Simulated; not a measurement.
One start relaxed at several levels (unnamed code in def2-TZVP; PBE unrestricted, r2SCAN unrestricted, B3LYP (VWN5) unrestricted, PBE0 unrestricted): [Zn(Et)]+, multiplicity 1.

```xyz
8

Zn     1.1771     1.5950     1.2692
C      0.6004    -0.1547     0.2427
C     -0.7227    -0.0728    -0.3676
H      0.7446    -0.8636     1.0143
H      1.4274    -0.1930    -0.5149
H     -0.8276     0.6878    -1.1284
H     -1.4809     0.0410     0.3695
H     -0.9182    -1.0395    -0.8846
```
Charge +1, spin multiplicity 1.

Bonds are judged by distance (1.2 times the sum of covalent radii, 1.32 for bridging hydrogen, 1.5 where pieces are held stiffly; atoms across a flat four-ring of two O, N, S or halogen bridges, and doubly bridged s-block atoms, are not joined).

```
level         first stationary point  lowering from it (kcal/mol)  final structure  point group  C–C bonds (Å)  C–Zn bonds (Å)   C–H bonds (Å)  lowest mode (cm⁻¹)  rough cost (core-s, shared machine)
------------  ----------------------  ---------------------------  ---------------  -----------  -------------  --------------  --------------  ------------------  -----------------------------------
PBE                          minimum                          0.0       same bonds           Cs          1.495           2.059  1.097 to 1.112                 216                                  200
r2SCAN                       minimum                          0.0       same bonds           Cs          1.495           2.028  1.089 to 1.103                 220                                  400
B3LYP (VWN5)                 minimum                          0.0       same bonds           Cs          1.496           2.087  1.089 to 1.102                 217                                  300
PBE0                         minimum                          0.0       same bonds           Cs          1.495      (withheld)      (withheld)          (withheld)                                  300
```

Problem. Estimate the withheld PBE0 entries.

Solution. 
- PBE0, C–Zn bonds (Å): 2.037
- PBE0, C–H bonds (Å): 1.089 to 1.101
- PBE0, lowest mode (cm⁻¹): 222

No other multiplicity that converged ends lower. At the end point <S²> = 0.00.
